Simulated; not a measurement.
Values are calculated unless marked as measured or tabulated.
Species: Es55+. Configuration: [Kr] 4d8.

Code: a radial shooting solver on a logarithmic mesh with Libxc functionals. Model: non-relativistic Kohn-Sham, TPSS, spin-polarised, spherical densities, point nucleus; open shells are filled with parallel spins first (spin-orbit coupling, left out, can overturn this in heavy ions); meta-GGA in the generalised Kohn-Sham scheme; relativity is left out, which matters for an element this heavy.

Energy parts (eV):
total: -770739.75
kinetic: 770667.76
electron-nucleus: -1688996.60
Hartree: 157664.00
exchange-correlation: -10074.91

Orbitals (lengths in bohr, moments of r in powers of bohr; <r^-3> diverges for s and p1/2):
| orbital | occ. | eigenvalue (eV) | <r^4> | <r^2> | <r^-3> |
|---|---|---|---|---|---|
| 1s down | 1 | -119909.3 | 2.436e-07 | 0.0003112 | - |
| 1s up | 1 | -119909.3 | 2.436e-07 | 0.0003112 | - |
| 2s up | 1 | -23467.96 | 0.00003759 | 0.004748 | - |
| 2s down | 1 | -23464.39 | 0.00003759 | 0.004748 | - |
| 2p up | 3 | -22844.50 | 0.00002322 | 0.003481 | 35370 |
| 2p down | 3 | -22841.85 | 0.00002321 | 0.003481 | 35380 |
| 3s up | 1 | -8093.149 | 0.001112 | 0.02755 | - |
| 3s down | 1 | -8091.883 | 0.001110 | 0.02753 | - |
| 3p up | 3 | -7795.604 | 0.0009529 | 0.02500 | 8376 |
| 3p down | 3 | -7794.191 | 0.0009514 | 0.02499 | 8377 |
| 3d up | 5 | -7248.664 | 0.0005923 | 0.01874 | 1529 |
| 3d down | 5 | -7245.943 | 0.0005919 | 0.01874 | 1528 |
| 4s up | 1 | -3820.449 | 0.01498 | 0.1044 | - |
| 4s down | 1 | -3813.768 | 0.01501 | 0.1045 | - |
| 4p up | 3 | -3680.577 | 0.01450 | 0.1019 | 2753 |
| 4p down | 3 | -3673.697 | 0.01454 | 0.1020 | 2746 |
| 4d up | 5 | -3429.972 | 0.01290 | 0.09430 | 486.8 |
| 4d down | 3 | -3422.728 | 0.01294 | 0.09442 | 486.3 |
| 5s up | 0 | -2214.423 | 0.1165 | 0.2963 | - |
| 5s down | 0 | -2211.831 | 0.1169 | 0.2968 | - |
| 5p up | 0 | -2144.974 | 0.1183 | 0.2974 | 1183 |
| 5p down | 0 | -2142.356 | 0.1187 | 0.2979 | 1180 |

The highest occupied level is 4d down at -3422.7 eV. The density falls to 0.001 e/bohr^3 at r = 0.83 bohr. The electron density at the nucleus is 7.024e+05 e/bohr^3. Summed over all electrons, <r^2> = 1.999 bohr^2, which gives a Langevin (diamagnetic) susceptibility term of -1.58 x 10^-6 cm^3/mol. For comparison, the ionisation energy in NIST's Atomic Spectra Database is 3449 eV (theoretical). In exact Kohn-Sham theory the highest level is minus the ionisation energy, but local and semilocal functionals leave it too shallow, through self-interaction and a potential that decays too fast; potentials with the right tail come closer.

The calculation behind this took 0.15 s of wall time on one thread (processor not recorded).
